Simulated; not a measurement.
Input file:

```yaml
crystal:
  periodic: [false, false, false]
  atoms:
    - { symbol: B, position_ang: [0.009608, -0.19106, 0.042498] }
    - { symbol: F, position_ang: [0.004673, 0.15935, 1.548767] }
    - { symbol: H, position_ang: [1.070392, 0.089462, -0.464137] }
    - { symbol: H, position_ang: [-1.072078, 0.017717, -0.45465] }
    - { symbol: Br, position_ang: [0.084522, -2.317255, 0.574097] }
    - { symbol: H, position_ang: [0.047584, -1.041414, 1.675725] }
basis:
  gaussian: { orbitals: def2-SVP }
hamiltonian:
  xc: pbe
  dispersion: d4
md:
  timestep: 0.5
  n_steps: 200
  ensemble: nve
  temperature: 300.0
  initial_velocities: maxwell_boltzmann
  seed: 5597
```

Run as:

```bash
$ dft run input.yaml --threads 1 --pin off --max-ram 2048MiB --backend cpu --events-out ev --progress --plain --runs-dir out
```

Hardware: 1 thread of Arm Neoverse V2, with other jobs on the host.

Question: Roughly how long does this run take, and how much memory?

Answer: 4.3 min, with a peak of 0.15 GiB, for 201 ionic steps.
